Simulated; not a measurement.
A nudged elastic band was laid between two geometries of AlH3O3 + CH4 (12 atoms, charge 0, multiplicity 1).

These are results of UKS BLYP-D4/6-31G*, not measurements.

```json
{"movable images": "7", "climbing image": "yes", "spring": "5.0 eV/Å²", "optimiser": "quadratic models (default)", "start path": "through a guess of the saddle point", "force threshold": "0.05 eV/Å", "iteration limit": "60", "end points": "relaxed"}
```

Initial state:

```xyz
12
Properties=species:S:1:pos:R:3
Al 1.163 0.447 0.061
O 0.641 1.983 -0.525
O 1.234 0.150 1.759
O 1.722 -0.751 -1.046
H -1.652 0.388 -0.458
C -1.690 -0.650 -0.088
H 0.669 2.127 -1.491
H 0.962 0.876 2.353
H 2.070 -1.583 -0.672
H -2.733 -1.003 -0.107
H -1.312 -0.688 0.946
H -1.073 -1.296 -0.733
```

Final state:

```xyz
12
Properties=species:S:1:pos:R:3
Al 0.401 -0.060 0.274
O 0.130 1.614 -0.896
O 1.224 0.409 1.737
O 1.556 -0.473 -1.020
H -0.692 1.542 -1.430
C -1.387 -0.894 0.252
H 0.867 1.225 -1.462
H 0.697 0.534 2.548
H 2.476 -0.653 -0.747
H -2.166 -0.272 0.730
H -1.379 -1.860 0.789
H -1.728 -1.113 -0.777
```

Task: Which bonds break or form, and what moves?

Result: Bonds broken: H5–C6. Bonds formed: Al1–C6, O2–H5. AlH3O3 + CH4 becomes CH7AlO3.

Task: What energy profile does the band end with?

Result: It converged. The highest image is number 5 of 0 to 8, 144.9 kJ/mol above the first end and 74.1 kJ/mol above the last; the last end lies 70.8 kJ/mol above the first. A vibrational analysis at the climbing image gives one clearly imaginary mode, 1147i cm⁻¹: a first-order saddle point. The orbitals stay closed-shell, which can raise the energy where a bond breaks towards radicals; this wasn't checked here.

| image | path coordinate (Å) | energy (kJ/mol) | H5–C6 (Å) | Al1–C6 (Å) | O2–H5 (Å) |
| --- | --- | --- | --- | --- | --- |
| 0 | 0.00 | 0.0 | 1.10 | 3.06 | 2.79 |
| 1 | 0.62 | 0.3 | 1.10 | 3.09 | 2.67 |
| 2 | 1.24 | 1.4 | 1.10 | 3.11 | 2.53 |
| 3 | 1.86 | 7.7 | 1.10 | 2.90 | 2.24 |
| 4 | 2.48 | 45.6 | 1.14 | 2.48 | 1.81 |
| 5 | 3.10 | 144.9 | 1.51 | 2.14 | 1.21 |
| 6 | 3.78 | 97.5 | 2.14 | 2.00 | 1.00 |
| 7 | 4.47 | 76.9 | 2.65 | 1.98 | 0.98 |
| 8 | 5.15 | 70.8 | 3.04 | 1.97 | 0.98 |

Task: What is the geometry of the highest image?

Result: 
```xyz
12
Properties=species:S:1:pos:R:3:forces:R:3
Al 0.663 0.032 0.199 0.01 -0.01 0.01
O 0.020 1.611 -0.638 0.02 0.02 -0.02
O 1.200 0.172 1.839 -0.02 0.01 0.00
O 1.665 -0.822 -0.929 -0.02 0.01 0.03
H -0.834 0.750 -0.580 0.00 -0.01 0.03
C -1.376 -0.572 -0.077 0.03 0.01 -0.01
H 0.355 1.685 -1.561 0.00 0.02 0.00
H 0.857 0.898 2.392 0.01 0.00 0.00
H 2.498 -1.190 -0.580 0.01 0.00 -0.02
H -2.261 -0.115 0.396 0.01 -0.02 0.00
H -1.119 -1.429 0.582 -0.02 0.01 -0.02
H -1.667 -1.018 -1.043 -0.02 -0.03 0.02
```

Task: What are the harmonic wavenumbers there?

Result: 1147i, 41, 88, 146, 193, 219, 235, 252, 373, 449, 520, 592, 647, 667, 688, 743, 769, 792, 896, 1266, 1315, 1463, 1527, 1813, 2927, 3004, 3054, 3579, 3691, 3696 cm⁻¹.

The run took 9.5 min on 2 threads of Arm Neoverse N1 (shared host), peak memory 0.29 GiB.
